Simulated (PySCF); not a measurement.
Telling isomers of C3H7F3O2Si2 apart by NMR

Theoretical values (PySCF 2.14.0 with density-fitted response routines): coordinates at the GFN2-xTB level, shielding tensors at PBE0/pcSseg-1 (GIAO). Single conformer, isolated molecule, relativity neglected, one averaged value for each set of equivalent atoms.

References, each an isolated molecule treated in the same way: 1H and 13C vs TMS. Splittings of carbon signals by F and P are missing where no couplings were computed. Where no couplings were computed, multiplicities follow the n + 1 count of equivalent neighbours, and m marks all less simple cases (inequivalent or close neighbours, rings, F or P nearby). Shifts are as computed. Against solution values, carbons near 30 ppm lie about +3 ppm off and those near 130 ppm about +5 ppm. Of 1309 compounds with measured shifts, 239 miss one by over three times the rms of a fit or turn the order of signals round; such compounds aren't used in these exercises. OH and NH positions are gas-phase values without hydrogen bonding to other molecules.

(1) Tabulate the signals of `C[SiH2][Si@@H](OC=O)C(F)(F)F`, `O[SiH](O)[C@@H]1C[Si@@H]1C(F)(F)F` and their relative energies.

(2) What is the quickest way to tell C[SiH2][Si@@H](OC=O)C(F)(F)F from O[SiH](O)[C@@H]1C[Si@@H]1C(F)(F)F?

Answers

(1) 
```json
{"SMILES": "C[SiH2][Si@@H](OC=O)C(F)(F)F", "carbon types": "1×C 1×CH 1×CH3", "δC": "167.8, 139.2, -10.3", "δH": "8.13 (s, 1H), 5.22 (m, 1H), 4.25 (m, 1H), 4.14 (m, 1H), 0.54 (m, 3H)", "E rel. (kcal/mol)": "6.0"}
{"SMILES": "O[SiH](O)[C@@H]1C[Si@@H]1C(F)(F)F", "carbon types": "1×C 1×CH 1×CH2", "δC": "140.8, 3.5, 0.3", "δH": "5.18 (d, 1H), 3.64 (m, 1H), 2.16 (br s, 1H), 1.64 (br s, 1H), 1.41 (m, 1H), 0.99 (m, 1H), 0.15 (m, 1H)", "E rel. (kcal/mol)": "0.0"}
```

Energies are electronic energies at PBE0/pcSseg-1 on these geometries, without zero-point or thermal terms, each for the one conformer computed, which needn't be the lowest.

(2) Both give the same number of carbon signals, but DEPT or the intensities differ. The first has a carbonyl carbon (CH) at 167.8 ppm, the second a three-membered-ring carbon (CH) at 3.5 ppm. Their most deshielded carbons lie at 167.8 and 140.8 ppm. In the proton spectra the most deshielded non-exchanging signals are 8.13 (s, 1H) and 5.18 (d, 1H).

Time and hardware: of two timed runs behind this (PBE0/pcSseg-1 NMR shielding; inputs of 17 atoms), the shorter needed 84 s of wall time and the longer 85 s, on one thread of Arm Neoverse N1 or Intel Xeon at 2.7 GHz. The hosts were shared with other jobs.
